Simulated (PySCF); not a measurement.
**Substituent chemical shifts**

Parent skeleton `[CH2:1]1[CH2:2][SiH2:3][CH2:4][CH2:5][O:6]1`; one hydrogen on atom 3 is replaced by X. Hydrogens on one atom are averaged.

- coordinates at the PBE0-D3(BJ)/def2-SVP level
- NMR shieldings at PBE0/pcSseg-1/GIAO
- run in PySCF 2.14
- no relativistic terms, gas phase, single conformer, rapidly exchanging positions averaged

Shifts are taken against calculated references (same method and geometry level): 13C (σref 184.41), 29Si (σref 351.99), 1H (σref 31.27) vs TMS; 17O (σref 334.56) vs H2O.

Parent (X = H): C1/C5 65.5, C2/C4 8.1, Si3 -51.0, O6 47.2, H(C1)/H(C5) 3.69, H(C2)/H(C4) 1.00, H(Si3) 4.14 ppm. Effects are Δδ = δ(X) − δ(H), positive for deshielding.

Task: Order these by the shift of H(Si3), most shielded first.
A. X = SCH3
B. X = CHF2
C. X = F
D. X = CF3

Result: B (-0.01 ppm), D (+0.11 ppm), A (+0.74 ppm), C (+1.01 ppm).

Task: Order these by the shift of C2/C4, most shielded first.
A. X = F
B. X = SCH3
C. X = CHF2

Result: C (+0.6 ppm), B (+4.9 ppm), A (+8.5 ppm).

Experimental scales use liquid or dissolved standards, which lie at an offset from isolated H2O (liquid H2O: subtract about 36 ppm).

Timing: 5 timed runs behind this (PBE0/pcSseg-1 NMR shielding; inputs of 16 to 20 atoms) took 34 to 75 s of wall time each (median 66 s), on one thread of Arm Neoverse N1. The hosts were shared with other jobs, which can slow a run.
